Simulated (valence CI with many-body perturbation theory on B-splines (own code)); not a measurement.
# Energy levels of Pa⁷⁷⁺

Level of theory: configuration interaction combined with many-body perturbation theory (CI+MBPT): four valence electrons over a frozen Dirac-Fock core [Ne], a basis of 11 s, 11 p, 10 d, 8 f, 5 g, 2 h functions for each j, with the one-electron correlation potential Σ1 (screened to all orders), the two-electron term Σ2, the three-electron term Σ3, Breit, model QED; selected single and double excitations, second order for the rest, scaled by the run's own slope (own B-spline code, finite nucleus).

The last digits are not significant, and no measured levels were compared; by estimate large intervals hold to a few tenths of a per cent, small ones and those within an open d or f shell to about a per cent. Among the levels kept, up to 600 cm⁻¹ of a level comes from second order outside the variational space, and about a tenth of that is noise between levels of different J, which matters for small intervals.

Levels 1 to 45 of 165, with energies above the lowest level, (3s^2 3p1/2^2) J=0. "Leading %" is the weight of the configuration and term that name the level; weights of strongly mixed levels are sums over their largest components and can fall short, so below about 35 % the name and the second component can differ from the true leading terms, or belong to a minority configuration. In the jj column 3d3/2^4 stands for four electrons in 3d with j = 3/2. Lifetimes count E1, E2, E3, M1 and M2 decay at the calculated energies, and are blank where another channel may lead or the interval is too uncertain; long ones can be off by a factor of two.

```csv
No.,Configuration,Term,J,E (eV),Leading %,Second component,Lifetime,Leading jj
1,3s²3p²,³P,0,0.0,68,32 % 3s²3p² ¹S,,3s^2 3p1/2^2 (100 %)
2,3s²3p²,³P,1,973.9,100,,182 ps,3s^2 3p1/2 3p3/2 (100 %)
3,3s²3p²,¹D,2,985.3,66,34 % 3s²3p² ³P,3.93 ns,3s^2 3p1/2 3p3/2 (100 %)
4,3s3p³,³P°,2,1214.2,48,24 % 3s3p³ ⁵S°,18.9 ps,3s 3p1/2^2 3p3/2 (97 %)
5,3s3p³,¹P°,1,1245.6,23,23 % 3s3p³ ³D°,286 fs,3s 3p1/2^2 3p3/2 (75 %)
6,3s²3p3d,³F°,2,1260.0,74,19 % 3s²3p3d ¹D°,51.7 ps,3s^2 3p1/2 3d3/2 (98 %)
7,3s²3p3d,³D°,1,1324.2,38,24 % 3s²3p3d ¹P°,31.8 fs,3s^2 3p1/2 3d3/2 (75 %)
8,3s²3p3d,³P°,2,1497.6,47,35 % 3s²3p3d ³D°,1.04 ps,3s^2 3p1/2 3d5/2 (99 %)
9,3s²3p3d,³F°,3,1500.4,48,30 % 3s²3p3d ¹F°,1.38 ps,3s^2 3p1/2 3d5/2 (100 %)
10,3s3p²3d,³D,1,1506.4,47,35 % 3s3p²3d ⁵F,9.86 ps,3s 3p1/2^2 3d3/2 (100 %)
11,3s3p²3d,³D,2,1516.5,30,15 % 3s3p²3d ⁵F,10.1 ps,3s 3p1/2^2 3d3/2 (99 %)
12,3s3p²3d,³D,3,1738.0,38,17 % 3s3p²3d ⁵D,1.30 ps,3s 3p1/2^2 3d5/2 (100 %)
13,3s3p²3d,³D,2,1756.6,26,24 % 3s3p²3d ³F,1.22 ps,3s 3p1/2^2 3d5/2 (99 %)
14,3s²3p²,³P,2,1969.4,65,34 % 3s²3p² ¹D,38.9 ps,3s^2 3p3/2^2 (99 %)
15,3s²3p²,¹S,0,1995.8,67,32 % 3s²3p² ³P,50.9 ps,3s^2 3p3/2^2 (99 %)
16,3s3p³,³D°,2,2173.0,49,45 % 3s3p³ ⁵S°,311 fs,3s 3p1/2 3p3/2^2 (95 %)
17,3s3p³,³D°,3,2198.7,95,,441 fs,3s 3p1/2 3p3/2^2 (95 %)
18,3s3p³,³P°,0,2210.5,81,19 % 3s²3p3d ³P°,274 fs,3s 3p1/2 3p3/2^2 (81 %)
19,3s3p³,¹D°,2,2227.7,49,17 % 3s²3p3d ³D°,137 fs,3s 3p1/2 3p3/2^2 (63 %)
20,3s3p³,³P°,1,2230.9,27,19 % 3s3p³ ³S°,173 fs,3s 3p1/2 3p3/2^2 (74 %)
21,3s3p³,³P°,1,2248.3,32,28 % 3s3p³ ³S°,47.2 fs,3s 3p1/2 3p3/2^2 (98 %)
22,3s²3p3d,³F°,3,2283.0,48,38 % 3s²3p3d ¹F°,73.1 fs,3s^2 3p3/2 3d3/2 (95 %)
23,3s²3p3d,³P°,1,2295.0,40,29 % 3s²3p3d ³D°,36.0 fs,3s^2 3p3/2 3d3/2 (74 %)
24,3s²3p3d,³P°,0,2295.6,81,19 % 3s3p³ ³P°,45.7 fs,3s^2 3p3/2 3d3/2 (81 %)
25,3s²3p3d,³D°,2,2296.4,33,27 % 3s3p³ ¹D°,29.0 fs,3s^2 3p3/2 3d3/2 (60 %)
26,3s3p²3d,⁵F,2,2443.5,33,14 % 3s3p²3d ³P,1.13 ps,3s 3p1/2 3p3/2 3d3/2 (84 %)
27,3s3p²3d,⁵D,0,2450.2,77,14 % 3s3p²3d ³P,4.97 ps,3s 3p1/2 3p3/2 3d3/2 (96 %)
28,3s3p²3d,⁵D,1,2453.1,48,24 % 3s3p²3d ⁵F,2.42 ps,3s 3p1/2 3p3/2 3d3/2 (100 %)
29,3s3p²3d,⁵F,3,2460.7,41,36 % 3s3p²3d ³F,2.16 ps,3s 3p1/2 3p3/2 3d3/2 (99 %)
30,3s²3p3d,³F°,4,2463.2,99,,102 ps,3s^2 3p3/2 3d5/2 (99 %)
31,3s²3p3d,¹D°,2,2477.2,44,43 % 3s²3p3d ³P°,1.53 ps,3s^2 3p3/2 3d5/2 (98 %)
32,3p⁴,³P,2,2477.7,35,18 % 3p⁴ ¹D,160 fs,3p1/2^2 3p3/2^2 (53 %)
33,3s3p²3d,³G,4,2483.7,33,21 % 3s3p²3d ¹G,11.9 ps,3s 3p1/2 3p3/2 3d3/2 (98 %)
34,3p⁴,¹S,0,2497.8,42,22 % 3p⁴ ³P,135 fs,3p1/2^2 3p3/2^2 (64 %)
35,3s3p²3d,³F,2,2500.4,52,10 % 3s²3d² ³F,133 fs,3s 3p1/2 3p3/2 3d3/2 (85 %)
36,3s²3p3d,³D°,3,2502.8,66,31 % 3s²3p3d ¹F°,616 fs,3s^2 3p3/2 3d5/2 (98 %)
37,3s3p²3d,³D,3,2511.7,31,19 % 3s3p²3d ¹F,66.5 fs,3s 3p1/2 3p3/2 3d3/2 (98 %)
38,3s²3p3d,¹P°,1,2517.5,61,27 % 3s²3p3d ³P°,835 fs,3s^2 3p3/2 3d5/2 (98 %)
39,3s3p²3d,³P,1,2517.9,29,23 % 3s3p²3d ⁵P,62.6 fs,3s 3p1/2 3p3/2 3d3/2 (99 %)
40,3s3p²3d,³G,3,2522.0,37,20 % 3s3p²3d ³F,59.8 fs,3s 3p1/2 3p3/2 3d3/2 (99 %)
41,3s3p²3d,³D,1,2523.6,47,13 % 3s3p²3d ¹P,53.2 fs,3s 3p1/2 3p3/2 3d3/2 (99 %)
42,3s3p²3d,³D,2,2525.0,21,15 % 3s3p²3d ⁵P,40.6 fs,3s 3p1/2 3p3/2 3d3/2 (82 %)
43,3s3p²3d,³F,2,2557.0,21,18 % 3s²3d² ³F,32.4 fs,3s 3p1/2 3p3/2 3d3/2 (61 %)
44,3s3p²3d,³D,1,2560.5,39,26 % 3s3p²3d ¹P,29.7 fs,3s 3p1/2 3p3/2 3d3/2 (98 %)
45,3s3p²3d,³P,0,2565.1,36,21 % 3s²3d² ³P,38.1 fs,3s 3p1/2 3p3/2 3d3/2 (40 %)
```

The ionisation energy to 3s²3p ²P°1/2 of the next ion comes out as 11099 eV (NIST: 11100 ± 120 eV (theoretical)). All 165 levels together are meant to be complete up to 3914.5 eV.

Run time: the calculation behind this took 66 s (wall time) on one thread of AMD EPYC 9R45 (Zen 5). The host was shared with other jobs, which can slow a run.
